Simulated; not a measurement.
Consider the substitution at a C–S bond: `C[S][Ge][S]C` + `[OH][Ti]([SH])([Cl])[Cl]` → `C[O][Ti]([SH])([Cl])[Cl]` + `C[S][Ge][SH]`.

Computed with an electronic-structure code on PBE0-D4/def2-TZVP structures; ΔE is electronic, products minus reactants. CCSD(T)/CBS is the MP2 limit (def2-TZVPP, def2-QZVPP) plus CCSD(T) − MP2 in def2-TZVPP, frozen cores. DFT in def2-TZVPP. B3LYP here is the variant with VWN-RPA as its local correlation; programs differ in this. For Ge, Ti outer-core shells are correlated without core-valence functions, which leaves a few kJ/mol of doubt a bond. Scalar relativity is left out up to krypton. One conformer a species, not always the lowest.

| level | ΔE (kJ/mol) | difference from CCSD(T)/CBS |
| --- | --- | --- |
| PBE-D4 | 21.6 | -0.5 |
| PBE0-D4 | 21.8 | -0.3 |
| B3LYP-D4 | 16.6 | -5.5 |
| r2SCAN | 20.9 | -1.2 |
| HF/def2-TZVPP | 5.3 | -16.8 |
| MP2/def2-TZVPP | 19.9 | -2.2 |
| CCSD/def2-TZVPP | 15.0 | -7.1 |
| HF/def2-QZVPP | 5.3 | -16.8 |
| MP2/def2-QZVPP | 23.7 | 1.6 |
| HF/CBS(def2) | 5.3 | -16.8 |
| CCSD(T)/CBS | 22.1 | 0 |

Largest T1 diagnostic among the species: 0.026, so the coupled-cluster value is less sure than usual.

In def2-TZVPP, CCSD(T) changes the Hartree–Fock value by +10.3 kJ/mol (the triples alone add +0.6 kJ/mol) and MP2 changes it by +14.6 kJ/mol. The D4 term adds +5.0 kJ/mol with B3LYP and +2.3 kJ/mol with PBE0; it sums over pairs of atoms, weighted by their polarisabilities, and B3LYP, whose exchange is more repulsive, gets the larger term.

CCSD(T)/CBS has its own doubt, a few kJ/mol and more with outer-core shells, so smaller differences from it don't rank the levels.

Wall times of runs on species here (7 to 11 atoms): PBE-D4/def2-TZVPP single point (4 runs), 3.2 to 5.5 s each on 2 to 4 threads, plus one NVIDIA H100 GPU for 2 of the runs; PBE0-D4/def2-TZVP vibrational analysis (2 runs), 2.1 to 2.8 min each on 2 to 4 threads, plus one NVIDIA H100 GPU for one of the runs. They ran on AMD EPYC 7R13 or Arm Neoverse V2. The hosts and some GPUs were shared, so the times are rough. The program was a development build.
